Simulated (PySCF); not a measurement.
CH2NO (SMILES N[C]=O), doublet, at a GFN2-xTB geometry.

Here is a job for PySCF.
```python
from pyscf import gto, scf, dft

mol = gto.M(
    atom='''
N    -1.084208    0.034696   -0.003522
C     0.169541   -0.378673    0.005976
O     1.219079    0.204885    0.000415
H    -1.343784    1.022254   -0.018599
H    -1.836633   -0.632171    0.004077
''',
    basis='6-31g',
    charge=0,
    spin=1,
    verbose=4,
)

mf = dft.UKS(mol)
mf.xc = 'mn15'
mf.kernel()
```

### Question
Estimate the <S^2> that MN15/6-31G (PySCF) returns for this input.

### Answer
0.752

### Question
What number of basis functions does MN15/6-31G give?

### Answer
31

These values belong to the state on which the SCF converged, which isn't shown to be the lowest.
